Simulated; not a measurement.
Results of a calculation; reference values are marked as such.
Pa8+, configuration [Hg] 6p3 (the NIST ground configuration).

Level of theory: non-relativistic Kohn-Sham, LB94 model potential, spin-polarised, spherical densities, point nucleus; open shells are filled with parallel spins first (spin-orbit coupling, left out, can overturn this in heavy ions); relativity is left out, which matters for an element this heavy (a radial shooting solver on a logarithmic mesh with Libxc functionals).

Energy parts (Ry):
part                    energy
kinetic             50076.3055
electron-nucleus  -118080.4750
Hartree             18858.6446
(The LB94 potential has no energy functional, so no total or exchange-correlation energy is given.)

Orbitals (lengths in bohr, moments of r in powers of bohr; r(90%) holds 90 % of the orbital's charge):
| orbital | occ. | eigenvalue (Ry) | <1/r> | r(90%) | <r> |
|---|---|---|---|---|---|
| 1s up | 1 | -7242.193 | 90.48 | 0.0295 | 0.01661 |
| 1s down | 1 | -7242.192 | 90.48 | 0.0295 | 0.01661 |
| 2s up | 1 | -1260.811 | 21.45 | 0.106 | 0.06952 |
| 2s down | 1 | -1260.804 | 21.45 | 0.106 | 0.06952 |
| 2p up | 3 | -1220.158 | 21.51 | 0.0944 | 0.05861 |
| 2p down | 3 | -1220.147 | 21.51 | 0.0944 | 0.05861 |
| 3s up | 1 | -323.1260 | 8.435 | 0.252 | 0.1732 |
| 3s down | 1 | -323.1187 | 8.435 | 0.252 | 0.1732 |
| 3p up | 3 | -303.1418 | 8.404 | 0.244 | 0.1642 |
| 3p down | 3 | -303.1334 | 8.404 | 0.244 | 0.1642 |
| 3d up | 5 | -265.6650 | 8.356 | 0.219 | 0.1424 |
| 3d down | 5 | -265.6580 | 8.356 | 0.219 | 0.1424 |
| 4s up | 1 | -87.24749 | 3.795 | 0.528 | 0.3711 |
| 4s down | 1 | -87.24062 | 3.795 | 0.528 | 0.3712 |
| 4p up | 3 | -78.04074 | 3.722 | 0.533 | 0.3707 |
| 4p down | 3 | -78.03399 | 3.722 | 0.533 | 0.3707 |
| 4d up | 5 | -60.86673 | 3.575 | 0.541 | 0.3672 |
| 4d down | 5 | -60.86083 | 3.575 | 0.541 | 0.3673 |
| 4f up | 7 | -37.14334 | 3.342 | 0.548 | 0.3547 |
| 4f down | 7 | -37.13732 | 3.342 | 0.548 | 0.3547 |
| 5s up | 1 | -25.20398 | 1.769 | 1.08 | 0.7649 |
| 5s down | 1 | -25.19241 | 1.766 | 1.08 | 0.7663 |
| 5p up | 3 | -21.65970 | 1.683 | 1.13 | 0.7970 |
| 5p down | 3 | -21.65669 | 1.679 | 1.13 | 0.7989 |
| 5d down | 5 | -15.48013 | 1.488 | 1.28 | 0.8838 |
| 5d up | 5 | -15.46065 | 1.494 | 1.27 | 0.8807 |
| 6s down | 1 | -9.71135 | 0.8581 | 2.14 | 1.532 |
| 6s up | 1 | -9.68304 | 0.8445 | 2.16 | 1.550 |
| 6p up | 3 | -8.48884 | 0.7814 | 2.33 | 1.666 |
| 6p down | 0 | -8.48603 | 0.7965 | 2.30 | 1.645 |
| 5f down | 0 | -8.38508 | 1.123 | 1.70 | 1.138 |
| 5f up | 0 | -8.33574 | 1.124 | 1.72 | 1.140 |
| 7s up | 0 | -5.27025 | 0.4918 | 3.70 | 2.692 |
| 7s down | 0 | -5.21365 | 0.4863 | 3.71 | 2.705 |

The highest occupied level is 6p up at -115.50 eV. Summed over all electrons, <r^2> = 34.24 bohr^2, which gives a Langevin (diamagnetic) susceptibility term of -27.1 x 10^-6 cm^3/mol. For comparison, the ionisation energy in NIST's Atomic Spectra Database is 111 eV (theoretical). In exact Kohn-Sham theory the highest level is minus the ionisation energy, but local and semilocal functionals leave it too shallow, through self-interaction and a potential that decays too fast; potentials with the right tail come closer. The electron density at the nucleus is 5.439e+05 e/bohr^3.

Timing: the calculation behind this took 0.27 s of wall time on one thread (processor not recorded).
